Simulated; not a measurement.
Values are calculated unless marked as measured or tabulated.
Removal energies from the californium ion Cf8+, [Hg] 5f7 6p3, by Delta-SCF beside the eigenvalue of the level emptied. Level of theory: non-relativistic Kohn-Sham, PBE, spin-polarised, spherical densities, point nucleus (a radial shooting solver on a logarithmic mesh with Libxc functionals). Open shells are filled with parallel spins first.

6p: final configuration [Hg] 5f7 6p2; Delta-SCF (eV) 128.54; -eigenvalue (eV) 121.27
5f: final configuration [Hg] 5f6 6p3; Delta-SCF (eV) 136.62; -eigenvalue (eV) 126.16
6s: final configuration [Xe] 4f14 5d10 5f7 6s1 6p3; Delta-SCF (eV) 141.29; -eigenvalue (eV) 133.95
5d: final configuration [Xe] 4f14 5d9 5f7 6s2 6p3; Delta-SCF (eV) 255.13; -eigenvalue (eV) 243.43

Time and hardware: 5 timed runs behind this took 0.51 to 0.52 s of wall time each (median 0.51 s), on one thread (processor not recorded).
